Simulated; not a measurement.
Start from `B[SiH](F)CC` and change one atom or group to get `CC[SiH](F)[SiH3]`.

PBE0-D4/def2-TZVP geometries, multiplicity 1. Each molecule was computed in one conformer, which needn't be the lowest.

```csv
property,`B[SiH](F)CC`
LUMO energy (PBE0/def2-TZVPP) / eV,-2.53
HOMO–LUMO gap (B3LYP/def2-TZVPP) / eV,5.10
LUMO energy (B3LYP/def2-TZVPP) / eV,-2.73
size of the dipole moment (PBE/def2-TZVPP) / D,1.66
HOMO energy (B3LYP/def2-TZVPP) / eV,-7.83
HOMO–LUMO gap (PBE0/def2-TZVPP) / eV,5.49
```

Question: What does the change do to each property? (Best estimate.)

Answer: Computed: 
```csv
property,`CC[SiH](F)[SiH3]`,shift
LUMO energy (PBE0/def2-TZVPP) / eV,-0.23,2.30
HOMO–LUMO gap (B3LYP/def2-TZVPP) / eV,7.36,2.26
LUMO energy (B3LYP/def2-TZVPP) / eV,-0.40,2.33
size of the dipole moment (PBE/def2-TZVPP) / D,1.61,-0.05
HOMO energy (B3LYP/def2-TZVPP) / eV,-7.77,0.06
HOMO–LUMO gap (PBE0/def2-TZVPP) / eV,7.73,2.24
```

With PBE0 the HOMO rises by 0.06 eV and the LUMO rises by 2.30 eV, so the gap widens by about 2.24 eV. PBE moves the HOMO by -0.02 eV and ωB97M-V by 0.18 eV. Dipoles are sizes alone; their direction can turn.

B3LYP here is the variant with VWN-RPA as its local correlation; programs differ in this.

Positive LUMOs are unbound, so they and the gaps depend on the basis.

Wall-clock times of runs on species here (13 to 14 atoms): PBE0-D4/def2-TZVPP single point (2 runs), 2.7 to 4.7 s each; B97M-V/def2-TZVPP single point, 11 s; PBE0-D4/def2-TZVP relaxation (2 runs), 27 to 33 s each; PBE0-D4/def2-TZVP vibrational analysis, 4.4 min. They ran on 4 threads of Arm Neoverse V2 or Intel Xeon Platinum 8175M. The hosts were shared, so the times are rough. The program was a development build.
